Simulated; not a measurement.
Tl, charge +1, singlet (a state made from the parent by changing its charge) (core potentials on Tl); PBE/def2-SV(P).

Here is a job for the program.
Input:
```yaml
crystal:
  periodic: [false, false, false]
  atoms:
    - {symbol: Tl, position_ang: [0.00000000, 0.00000000, 0.00000000]}
basis:
  gaussian:
    orbitals: def2-SV_P_.json
hamiltonian:
  xc: pbe
total_charge: 1
```
The basis file holds def2-SV(P) in the JSON format of the Basis Set Exchange.

Output, abridged:

```
Functional definition: PBE
292 factors; their error is unknown
mean field evaluation 1: about -4689.1702 eV, gradient 8.5e0 eV
mean field evaluation 2: about -4689.2754 eV, gradient 6.8e0 eV
mean field evaluation 4: about -4689.3756 eV, gradient 9.9e-4 eV
mean field evaluation 8: about -4689.3738 eV, gradient 4.4e-6 eV
mean field -4689.37378356 eV, -172.3313079743 hartree, gradient 3.1e-6 eV, S^2 0.000000; 0 other end points of the search recorded, 0 dependent functions left out
reference -4689.37381154 eV, -172.3313090024 hartree; 10, 10 occupied and 16, 16 virtual orbitals, 292 factors
Total energy: -4689.37381154 eV, -172.3313090024 hartree
```
